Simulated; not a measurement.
Reaction (cleavage of the Si–Si bond): `F[Si]1([SiH3])CC1` + `OCO` → `OCO[SiH3]` + `F[SiH]1CC1`

Program: an electronic-structure code. Geometries: PBE0-D4/def2-TZVP. ΔE: electronic, gas phase. CBS: MP2 limit from def2 TZ/QZ plus the TZ coupled-cluster correction, frozen cores. This one scheme is used for every species. One conformer a species, not always the lowest.

`F[Si]1([SiH3])CC1`:

Z-matrix (Å, degrees):
```
Si
Si 1 2.319
C 1 1.835 2 123.1
F 1 1.604 2 112.7 3 -149.5
C 1 1.835 2 123.1 3 61.0
H 2 1.487 1 106.5 3 -30.5
H 2 1.486 1 111.1 3 -149.6
H 2 1.486 1 111.1 3 88.7
H 3 1.085 1 120.8 2 0.6
H 3 1.086 1 118.6 2 -145.8
H 5 1.085 1 120.8 2 -0.6
H 5 1.086 1 118.6 2 145.8
```

`OCO`:

```xyz
7

O     0.868   -0.677   -0.523
C     0.188    0.278    0.236
O    -1.199    0.188    0.108
H     0.610   -1.547   -0.204
H     0.570    1.245   -0.110
H     0.387    0.168    1.307
H    -1.423    0.345   -0.814
```

`OCO[SiH3]`:

```xyz
10

O    -0.394   -2.157   -0.719
C    -0.168   -0.796   -0.769
O     0.002   -0.286    0.529
Si    0.413    1.271    0.866
H    -1.201   -2.312   -0.219
H    -1.001   -0.263   -1.255
H     0.744   -0.660   -1.360
H     0.500    1.370    2.340
H     1.719    1.618    0.241
H    -0.615    2.216    0.346
```

`F[SiH]1CC1`:

```xyz
9

F    -0.624   -1.492   -1.696
Si   -0.080   -0.136   -1.056
C     0.789   -0.181    0.543
C    -0.680    0.389    0.581
H     0.259    0.808   -2.135
H     0.926   -1.128    1.056
H     1.583    0.526    0.765
H    -1.395   -0.227    1.117
H    -0.778    1.442    0.826
```

```tsv
species	MP2/def2-QZVPP energy (Eh)
`F[Si]1([SiH3])CC1`	-758.15367
`OCO`	-190.71736
`OCO[SiH3]`	-480.99495
`F[SiH]1CC1`	-467.90484
```

(1) Work out ΔE.

Largest T1 diagnostic among the species: 0.012.

Results:

(1) ΔE = (-480.99495) + (-467.90484) − (-758.15367) − (-190.71736) = -0.02876 Eh = -75.5 kJ/mol. CCSD(T)/CBS gives -68.2 kJ/mol.

From PBE to PBE0 (25 % exact exchange), in def2-TZVPP and without D4, ΔE moves by −7.8 kJ/mol. In def2-TZVPP, CCSD(T) changes the Hartree–Fock value by +26.4 kJ/mol (the triples alone add +3.9 kJ/mol) and MP2 changes it by +19.7 kJ/mol.

Wall-clock times of runs on species here (7 to 12 atoms): CCSD(T)/def2-QZVPP single point, 3.1 s on one NVIDIA H100 GPU, with 2 threads; PBE0-D4/def2-TZVPP single point (4 runs), 1 to 4.1 s each on 2 to 4 threads; MP2/def2-QZVPP single point (3 runs), 24 to 32 s each on 2 to 4 threads; PBE0-D4/def2-TZVP relaxation (4 runs), 6 to 42 s each on 2 to 4 threads; CCSD(T)/def2-TZVPP single point (4 runs), 12 s to 4 min each on 2 to 4 threads; PBE0-D4/def2-TZVP vibrational analysis (3 runs), 2.2 to 3.7 min each on 2 to 4 threads. They ran on various AMD EPYC, Arm Neoverse and Intel Xeon processors. The hosts and some GPUs were shared, and the program was a development build.
